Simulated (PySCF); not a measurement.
ClCs, charge +1, doublet, geometry from GFN2-xTB (such geometries of metal compounds can be far from the true shape) (a state made from the parent by changing its charge; the spin is typed, not shown lowest) (core potentials on Cs).

Input for PySCF:
```python
from pyscf import gto, scf, dft

mol = gto.M(
    atom='''
Cs   -0.000000   -0.000000   -0.811463
Cl    0.000000    0.000000    2.625321
''',
    basis='def2-tzvp',
    ecp={'Cs': 'def2-tzvp'},
    charge=1,
    spin=1,
    verbose=5,
)

mf = dft.UKS(mol)
mf.xc = 'pbe0'
mf.kernel()
```

Problem. What does this run give for the HOMO energy, nuclear repulsion energy, <S^2>, Mulliken (on the basis functions themselves) charges in atom order?

Solution. 
```json
{
  "HOMO energy": "-13.78 eV",
  "nuclear_repulsion_energy": "23.5581 Eh",
  "<S^2>": "0.754",
  "Mulliken (on the basis functions themselves) charges in atom order": "Cs1 0.95, Cl2 0.05"
}
```

These values belong to the state on which the SCF converged, which isn't shown to be the lowest.
